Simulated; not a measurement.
Correlation energies of C2H8FNSi, SMILES `C[Si](C)(N)F` by basis set

```xyz
13

C     0.387   -0.873    1.427
Si   -0.415    0.005    0.003
C     0.373   -0.308   -1.648
N    -0.405    1.684    0.311
F    -1.913   -0.590   -0.099
H     1.438   -0.592    1.521
H     0.332   -1.956    1.295
H    -0.114   -0.631    2.369
H     1.424   -0.011   -1.644
H    -0.136    0.253   -2.437
H     0.316   -1.368   -1.909
H    -0.640    2.044    1.222
H    -0.646    2.343   -0.411
```

The species carries charge 0 and has multiplicity 1. All single points use the PBE0-D4/def2-TZVP geometry. It is one conformer, not always the lowest. Frozen core, restricted reference, the Gaussian-basis code of the program. CBS rows extrapolate triple and quadruple zeta; past MP2 they add the triple-zeta difference.

```tsv
basis	HF (Eh)	MP2 corr.
def2-SVP	-523.06986	-0.74204
def2-TZVPP	-523.46722	-0.94327
def2-QZVPP	-523.48810	-1.01558
```

(1) Estimate the CCSD correlation energy and the (T) correction in each basis where they were run (hartree).

## Answers

(1) 
```json
{"basis": "def2-SVP", "CCSD corr.": "-0.79415", "(T)": "-0.01841"}
{"basis": "def2-TZVPP", "CCSD corr.": "-0.98598", "(T)": "-0.03426"}
{"basis": "CBS(def2)", "CCSD corr.": "-1.11185", "(T)": "as TZ"}
```

Wall-clock times of runs on this molecule (13 atoms): PBE0-D4/def2-SVP single point, 0.9 s; PBE0-D4/def2-TZVPP single point, 2.6 s; PBE0-D4/def2-QZVPP single point, 7 s; MP2/def2-QZVPP single point, 20 s; PBE0-D4/def2-TZVP relaxation, 46 s; PBE0-D4/def2-TZVP vibrational analysis, 2.5 min. They ran on 4 threads of Intel Xeon at 2.8 GHz. The hosts were shared with other jobs. The program was a development build.
